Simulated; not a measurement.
One change: `S[SiH2][CH2][GeH3]` becomes `O[SiH2][CH2][GeH3]`.

PBE0-D4/def2-TZVP geometries, multiplicity 1. Each molecule was computed in one conformer, which needn't be the lowest.

Scalar relativity is left out up to krypton.

| property | `S[SiH2][CH2][GeH3]` |
| --- | --- |
| LUMO energy (ωB97M-V/def2-TZVPP) / eV | 1.88 |
| HOMO energy (PBE0/def2-TZVPP) / eV | -7.42 |
| HOMO–LUMO gap (PBE/def2-TZVPP) / eV | 5.62 |
| HOMO–LUMO gap (ωB97M-V/def2-TZVPP) / eV | 11.50 |
| LUMO energy (PBE0/def2-TZVPP) / eV | 0.27 |
| HOMO energy (ωB97M-V/def2-TZVPP) / eV | -9.62 |

Give the same properties after the change, and the shifts. (Estimate.)

The calculation gave: 
```csv
property,`O[SiH2][CH2][GeH3]`,shift
LUMO energy (ωB97M-V/def2-TZVPP) / eV,1.78,-0.10
HOMO energy (PBE0/def2-TZVPP) / eV,-8.53,-1.11
HOMO–LUMO gap (PBE/def2-TZVPP) / eV,6.37,0.75
HOMO–LUMO gap (ωB97M-V/def2-TZVPP) / eV,12.64,1.14
LUMO energy (PBE0/def2-TZVPP) / eV,0.19,-0.08
HOMO energy (ωB97M-V/def2-TZVPP) / eV,-10.86,-1.24
```

With PBE0 the HOMO falls by 1.11 eV and the LUMO falls by 0.08 eV, so the gap widens by about 1.03 eV. PBE moves the HOMO by -0.83 eV and ωB97M-V by -1.24 eV.

Positive LUMOs are unbound, so they and the gaps depend on the basis.

Wall times of runs on species here (12 atoms): PBE0-D4/def2-TZVPP single point (2 runs), 2.7 to 3.1 s each; B97M-V/def2-TZVPP single point, 5.5 s; PBE0-D4/def2-TZVP relaxation (2 runs), 24 s each; PBE0-D4/def2-TZVP vibrational analysis, 2.8 min. They ran on 4 threads of AMD EPYC 7B13 or Intel Xeon Platinum 8581C. The hosts were shared, and the program was a development build.
